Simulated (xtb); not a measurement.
C7H7, charge +1, singlet, from a rough starting geometry (a state made from the parent by changing its charge); GFN2-xTB (xtb).

The xtb input:
```
$ xtb mol.xyz --gfn 2 --chrg 1 --opt vtight --json

# file mol.xyz
14

C      1.49008764    -0.20138648    -0.36004683
C      1.13830103    -0.12615967     0.92290472
C     -0.34693251     0.26893074     0.90983994
C     -1.20160650    -0.85128168     0.23004070
C     -0.70303184    -0.88534916    -1.11034285
C      0.28718579     0.15835270    -1.00308940
C     -0.31499561     1.29697298    -0.34994622
H      2.44240804    -0.56043964    -0.78816795
H      1.66875343    -0.46973446     1.80153371
H     -0.82038581     0.59000043     1.82579136
H     -1.87097044    -1.54526003     0.62427718
H     -0.98099742    -1.53768546    -1.94697733
H     -1.33194335     1.67934214    -0.61182800
H      0.33821385     2.12094303    -0.05689832
```

What the program printed (banner, timings and long lists left out):

```
   ID    Z sym.   atoms
    1    6 C      1-7
    2    1 H      8-14

           -------------------------------------------------
          |                Calculation Setup                |
           -------------------------------------------------

           -------------------------------------------------
          |                 G F N 2 - x T B                 |
           -------------------------------------------------

          ...................................................
          :                      SETUP                      :
          :.................................................:
          :  # basis functions                  35          :
          :  # atomic orbitals                  35          :
          :  # shells                           21          :
          :  # electrons                        34          :
          :  max. iterations                   250          :
          :  Hamiltonian                  GFN2-xTB          :
          :  restarted?                      false          :
          :  GBSA solvation                  false          :
          :  PC potential                    false          :
          :  electronic temp.          300.0000000     K    :
          :  accuracy                    1.0000000          :
          :  -> integral cutoff          0.2500000E+02      :
          :  -> integral neglect         0.1000000E-07      :
          :  -> SCF convergence          0.1000000E-05 Eh   :
          :  -> wf. convergence          0.1000000E-03 e    :
          :  Broyden damping             0.4000000          :
          :  net charge                          1          :
          :  unpaired electrons                  0          :
          ...................................................

 iter      E             dE          RMSdq      gap      omega  full diag
   1    -18.2034512 -0.182035E+02  0.542E+00    2.65       0.0  T
   2    -18.2228300 -0.193789E-01  0.326E+00    1.43       1.0  T
   3    -18.1648003  0.580297E-01  0.254E+00    2.80       1.0  T
   4    -18.2346257 -0.698254E-01  0.103E+00    2.02       1.0  T
   5    -18.2485190 -0.138933E-01  0.170E-01    1.87       1.0  T
   6    -18.2487098 -0.190752E-03  0.970E-02    1.87       1.0  T
   7    -18.2488064 -0.966197E-04  0.352E-02    1.88       1.0  T
   8    -18.2488073 -0.875028E-06  0.871E-03    1.88       3.1  T
   9    -18.2488081 -0.861336E-06  0.201E-03    1.88      13.3  T
  10    -18.2488081 -0.118939E-07  0.634E-04    1.88      42.2  T
  11    -18.2488081 -0.310738E-09  0.213E-04    1.88     125.6  T

   *** convergence criteria satisfied after 11 iterations ***

         :::::::::::::::::::::::::::::::::::::::::::::::::::::
         ::                     SUMMARY                     ::
         :::::::::::::::::::::::::::::::::::::::::::::::::::::
         :: total energy             -17.944963326306 Eh    ::
         :: gradient norm              0.148596862872 Eh/a0 ::
         :: HOMO-LUMO gap              1.875806159252 eV    ::
         ::.................................................::
         :: SCC energy               -18.248792896054 Eh    ::
         :: -> isotropic ES            0.098501819472 Eh    ::
         :: -> anisotropic ES         -0.014647980532 Eh    ::
         :: -> anisotropic XC          0.018716544616 Eh    ::
         :: -> dispersion             -0.008771361764 Eh    ::
         :: repulsion energy           0.303829569748 Eh    ::
         :: add. restraining           0.000000000000 Eh    ::
         :: total charge               1.000000000000 e     ::
         :::::::::::::::::::::::::::::::::::::::::::::::::::::

      -----------------------------------------------------------
     |                   =====================                   |
     |                        A N C O P T                        |
     |                   =====================                   |
     |               Approximate Normal Coordinate               |
     |                Rational Function Optimizer                |
      -----------------------------------------------------------
      -----------------------------------------------------------
     |                   =====================                   |
     |                        A N C O P T                        |
     |                   =====================                   |
     |               Approximate Normal Coordinate               |
     |                Rational Function Optimizer                |
      -----------------------------------------------------------

          ...................................................
          :                      SETUP                      :
          :.................................................:
          :   optimization level         verytight          :
          :   max. optcycles                   280          :
          :   ANC micro-cycles                  20          :
          :   degrees of freedom                36          :
          :.................................................:
          :   RF solver                   davidson          :
          :   write xtbopt.log                true          :
          :   linear?                        false          :
          :   energy convergence         0.1000000E-06 Eh   :
          :   grad. convergence          0.2000000E-03 Eh/α :
          :   maxmium RF displ.          1.0000000          :
          :   Hlow (freq-cutoff)         0.1000000E-01      :
          :   Hmax (freq-cutoff)         5.0000000          :
          :   S6 in model hess.         20.0000000          :
          ...................................................

generating ANC from exact Hessian ...
Using Lindh-Hessian (1995)
 Shifting diagonal of input Hessian by    0.0000000000000000
 Lowest  eigenvalues of input Hessian
    0.000000    0.000000    0.000000    0.000000    0.000000    0.000000
[...]
 * total energy  :   -17.9449633 Eh     change       -0.2176712E-09 Eh
 * total energy  :   -17.9592535 Eh     change       -0.1429020E-01 Eh
 * total energy  :   -17.9610838 Eh     change       -0.1830265E-02 Eh
 * total energy  :   -17.9612846 Eh     change       -0.2008021E-03 Eh
 * total energy  :   -17.9613658 Eh     change       -0.8116052E-04 Eh
 * total energy  :   -17.9613871 Eh     change       -0.2132456E-04 Eh
 * total energy  :   -17.9613958 Eh     change       -0.8706812E-05 Eh
 * total energy  :   -17.9614000 Eh     change       -0.4191871E-05 Eh
 * total energy  :   -17.9614005 Eh     change       -0.4948086E-06 Eh
 * total energy  :   -17.9614007 Eh     change       -0.2403077E-06 Eh
 * total energy  :   -17.9614007 Eh     change       -0.2057904E-07 Eh
   *** GEOMETRY OPTIMIZATION CONVERGED AFTER 11 ITERATIONS ***
         :: total energy             -17.961400735671 Eh    ::
[...]
         :: add. restraining           0.000000000000 Eh    ::
         :: total charge               1.000000000000 e     ::
         :::::::::::::::::::::::::::::::::::::::::::::::::::::

           -------------------------------------------------
          |                Property Printout                |
           -------------------------------------------------

    * Orbital Energies and Occupations

         #    Occupation            Energy/Eh            Energy/eV
      -------------------------------------------------------------
         1        2.0000           -0.9085497             -24.7229
       ...           ...                  ...                  ...
         5        2.0000           -0.7792067             -21.2033
         6        2.0000           -0.7749688             -21.0880
         7        2.0000           -0.7518953             -20.4601
         8        2.0000           -0.7476388             -20.3443
         9        2.0000           -0.7357070             -20.0196
        10        2.0000           -0.7147659             -19.4498
        11        2.0000           -0.6901042             -18.7787
        12        2.0000           -0.6783993             -18.4602
        13        2.0000           -0.6688372             -18.2000
        14        2.0000           -0.6586855             -17.9237
        15        2.0000           -0.6539098             -17.7938
        16        2.0000           -0.6281204             -17.0920
        17        2.0000           -0.6172282             -16.7956 (HOMO)
        18                         -0.5354480             -14.5703 (LUMO)
        19                         -0.4533205             -12.3355
        20                         -0.4213849             -11.4665
        21                         -0.2232529              -6.0750
        22                         -0.1624840              -4.4214
        23                         -0.1325088              -3.6057
        24                         -0.1216983              -3.3116
        25                         -0.0701260              -1.9082
        26                         -0.0374117              -1.0180
        27                          0.0020448               0.0556
        28                          0.0223663               0.6086
       ...                                ...                  ...
        35                          0.4785428              13.0218
      -------------------------------------------------------------
                  HL-Gap            0.0817802 Eh            2.2254 eV
             Fermi-level           -0.5763381 Eh          -15.6830 eV

     #   Z          covCN         q      C6AA      α(0)
     1   6 C        2.958    -0.011    28.300     8.726
     2   6 C        3.192    -0.005    27.646     8.575
     3   6 C        4.482     0.010    20.322     6.402
     4   6 C        3.192    -0.005    27.646     8.575
     5   6 C        2.958    -0.011    28.300     8.726
     6   6 C        4.062     0.156    18.005     6.027
     7   6 C        3.877    -0.045    21.326     6.566
     8   1 H        0.926     0.139     1.471     1.896
     9   1 H        0.926     0.129     1.542     1.942
    10   1 H        0.925     0.127     1.556     1.951
    11   1 H        0.926     0.129     1.542     1.942
    12   1 H        0.926     0.139     1.471     1.896
    13   1 H        0.925     0.125     1.577     1.964
    14   1 H        0.925     0.125     1.577     1.964

 Mol. C6AA /au·bohr⁶  :       1860.608247
 Mol. C8AA /au·bohr⁸  :      46448.866272
 Mol. α(0) /au        :         67.150856

Wiberg/Mayer (AO) data.
largest (>0.10) Wiberg bond orders for each atom

 ---------------------------------------------------------------------------
     #   Z sym  total        # sym  WBO       # sym  WBO       # sym  WBO
 ---------------------------------------------------------------------------
     1   6 C    3.960 --     2 C    1.823     6 C    1.081     8 H    0.944
     2   6 C    3.963 --     1 C    1.823     3 C    0.994     9 H    0.944
     3   6 C    3.950 --     2 C    0.994     4 C    0.994    10 H    0.937
                             7 C    0.771     6 C    0.198
     4   6 C    3.963 --     5 C    1.823     3 C    0.994    11 H    0.944
     5   6 C    3.960 --     4 C    1.823     6 C    1.081    12 H    0.944
     6   6 C    3.730 --     7 C    1.125     1 C    1.081     5 C    1.081
                             3 C    0.198
     7   6 C    3.950 --     6 C    1.125    14 H    0.961    13 H    0.961
                             3 C    0.771
     8   1 H    0.981 --     1 C    0.944
     9   1 H    0.983 --     2 C    0.944
    10   1 H    0.984 --     3 C    0.937
    11   1 H    0.983 --     4 C    0.944
    12   1 H    0.981 --     5 C    0.944
    13   1 H    0.984 --     7 C    0.961
    14   1 H    0.984 --     7 C    0.961
 ---------------------------------------------------------------------------

Topologies differ in total number of bonds
Writing topology from bond orders to xtbtopo.mol

molecular dipole:
                 x           y           z       tot (Debye)
 q only:       -0.001      -0.011      -0.069
   full:        0.043       0.014      -0.224       0.581
molecular quadrupole (traceless):
                xx          xy          yy          xz          yz          zz
 q only:        1.516       0.502      -1.104       0.380       1.140      -0.412
  q+dip:        1.228       0.504      -2.399      -0.517       1.788       1.171
   full:        0.823       0.356      -1.469      -0.241       1.053       0.646

optimized geometry written to: xtbopt.xyz

           -------------------------------------------------
          | TOTAL ENERGY              -17.961400735671 Eh   |
          | GRADIENT NORM               0.000040471512 Eh/α |
          | HOMO-LUMO GAP               2.225353078780 eV   |
           -------------------------------------------------

normal termination of xtb
```
